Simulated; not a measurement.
Reactions of C$_{2}$H$_{7}$ClOSi (`C[Si](C)(O)Cl`).

Program: an electronic-structure code. Geometries: PBE0-D4/def2-TZVP. ΔE: electronic, gas phase. CCSD(T)/CBS adds triple-zeta CCSD(T) − MP2 to the extrapolated MP2 energy (def2 sets, frozen cores). This one scheme is used for every species, atoms too. DFT in def2-TZVPP. No spin–orbit coupling; open shells (•) take unrestricted orbitals. Spin–orbit coupling would lower the free atoms: a little for C, Cl, O, Si. Bonds to V are less sure, by a few kJ/mol each and by 10 to 20 or more in all where they break to atoms, as the def2 sets lack core-valence functions. Scalar relativity is left out up to krypton. One conformer a species, not always the lowest.

```json
{"reaction": "`C[Si](C)(O)Cl` → 2 C• + Cl• + 7 H• + O• + Si•", "CCSD(T)/CBS(def2) (kcal/mol)": "1098.3"}
{"reaction": "`C[Si](C)(O)Cl` + CH₃OH → `CO[Si](C)(O)Cl` + CH₄", "CCSD(T)/CBS(def2) (kcal/mol)": "-27.7"}
{"reaction": "`C[Si](C)(O)Cl` + `[O]=[V]([OH])([OH])[OH]` → `C[O][V](=[O])([OH])[OH]` + `C[SiH](O)Cl`", "CCSD(T)/CBS(def2) (kcal/mol)": "24.8"}
{"reaction": "`C[Si](C)(O)Cl` → ethane + `O[Si]Cl`", "CCSD(T)/CBS(def2) (kcal/mol)": "?"}
{"reaction": "`C[Si](C)(O)Cl` → `[OH]`• + `C[Si](C)Cl`•", "CCSD(T)/CBS(def2) (kcal/mol)": "136.5"}
{"reaction": "`C[Si](C)(O)Cl` + H–F → `C[Si](O)(F)Cl` + CH₄", "CCSD(T)/CBS(def2) (kcal/mol)": "?"}
{"reaction": "`C[Si](C)(O)Cl` + `O[SiH]1C=N1` → `CO[SiH]1C=N1` + `C[SiH](O)Cl`", "CCSD(T)/CBS(def2) (kcal/mol)": "28.0"}
{"reaction": "`C[Si](C)(O)Cl` → `CCl` + `C[Si]O`", "CCSD(T)/CBS(def2) (kcal/mol)": "?"}
{"reaction": "`C[Si](C)(O)Cl` + H₂ → `C[SiH](O)Cl` + CH₄", "CCSD(T)/CBS(def2) (kcal/mol)": "-3.2"}
{"reaction": "`C[Si](C)(O)Cl` + `[OH][AlH][SH]` → `[CH3][Al]([OH])[SH]` + `C[SiH](O)Cl`", "CCSD(T)/CBS(def2) (kcal/mol)": "1.2"}
```

Q: Fill in the missing values. (Best estimate.)

A: the program gave: `C[Si](C)(O)Cl` → ethane + `O[Si]Cl`: +48.2 kcal/mol; `C[Si](C)(O)Cl` + H–F → `C[Si](O)(F)Cl` + CH₄: -36.5 kcal/mol; `C[Si](C)(O)Cl` → `CCl` + `C[Si]O`: +90.6 kcal/mol.

Largest T1 diagnostic: 0.032, for `[O]=[V]([OH])([OH])[OH]`, so its coupled-cluster energy is less sure.

Wall-clock times of runs on species here (2 to 13 atoms): PBE0-D4/def2-TZVPP single point (20 runs), 0.05 to 5.5 s each on 2 to 4 threads, plus one NVIDIA H100 GPU for 2 of the runs; PBE0-D4/def2-TZVP vibrational analysis (18 runs), 0.15 s to 2.7 min each on 2 to 4 threads, plus one NVIDIA H100 GPU for one of the runs. They ran on various AMD EPYC and Arm Neoverse processors (where recorded). Some hosts and some GPUs were shared, so the times are rough. The program was a development build.
